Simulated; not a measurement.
All-electron atom: the radon ion Rn77+ in [He] 2s2 2p5. Calculated with a radial shooting solver on a logarithmic mesh with Libxc functionals: Dirac Kohn-Sham, LB94 model potential, spin-unpolarised, spherical densities, finite nucleus; open shells fill j = l - 1/2 first; Fermi nuclear charge, rms radius 5.6915 fm.

Unscreened Slater integrals over Kohn-Sham orbitals (cm^-1). Large and small components are both included.

F0(2p3/2,2p3/2): 3389700
F2(2p3/2,2p3/2): 1614100
F0(2p3/2,2p1/2): 3658600
G2(2p3/2,2p1/2): 1544300
F0(2p3/2,2s1/2): 3288000
G1(2p3/2,2s1/2): 1859300
F0(2p3/2,1s1/2): 4615500
G1(2p3/2,1s1/2): 769880
F0(2p1/2,2p1/2): 4030100
F0(2p1/2,2s1/2): 3538300
G1(2p1/2,2s1/2): 1771900
F0(2p1/2,1s1/2): 5640000
G1(2p1/2,1s1/2): 928390
F0(2s1/2,2s1/2): 3248000
F0(2s1/2,1s1/2): 4745100
G0(2s1/2,1s1/2): 607550
F0(1s1/2,1s1/2): 1.3989e+07

Run time: the calculation behind this took 0.05 s (wall time) on one thread (processor not recorded).
